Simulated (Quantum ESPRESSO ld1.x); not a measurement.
Species: the californium ion Cf45+. Configuration: [Kr] 4d10 4f7. Method: scalar-relativistic Kohn-Sham, revPBE, spin-unpolarised, spherical densities, point nucleus; computed with ld1.x of Quantum ESPRESSO 7.5.

Radial electron density D(r) = 4 pi r^2 rho(r):

```
   r/bohr * D(r) (the largest magnitude, 195, reaches the edge; | marks zero)
0.0009712 |        *
 0.001104 |         *
 0.001255 |           *
 0.001426 |            *
 0.001621 |              *
 0.001842 |                 *
  0.00211 |                   *
 0.002398 |                      *
 0.002726 |                        *
 0.003098 |                           *
 0.003521 |                              *
 0.004002 |                                 *
 0.004548 |                                   *
  0.00517 |                                     *
 0.005875 |                                       *
 0.006678 |                                       *
  0.00759 |                                        *
 0.008626 |                                       *
 0.009804 |                                      *
  0.01114 |                                     *
  0.01266 |                                    *
  0.01439 |                                  *
  0.01636 |                                  *
  0.01859 |                                   *
  0.02113 |                                      *
  0.02402 |                                          *
   0.0273 |                                              *
  0.03127 |                                                   *
  0.03554 |                                                      *
   0.0404 |                                                      *
  0.04591 |                                                    *
  0.05218 |                                                *
  0.05931 |                                            *
  0.06741 |                                           *
  0.07661 |                                            *
  0.08708 |                                               *
  0.09897 |                                                   *
   0.1125 |                                                   *
   0.1278 |                                               *
   0.1453 |                                        *
   0.1651 |                                *
   0.1877 |                            *
   0.2133 |                            *
   0.2424 |                              *
   0.2756 |                               *
   0.3132 |                            *
   0.3559 |                     *
   0.4046 |            *
   0.4635 |      *
   0.5268 |  *
   0.5987 |*
   0.6805 *
   0.7734 *
    0.879 *
    0.999 *
    1.135 *
```

D(r) has 4 maxima, at r = 0.00747, 0.0385, 0.108, 0.267 bohr, and minima at 0.0156, 0.0685, 0.198 bohr, inside which lie 1.82, 10.79, 30.09 electrons.

Time and hardware: the run behind this took 0.77 s of wall time on one thread of Intel Xeon at 2.6 GHz. The host was shared with other jobs.
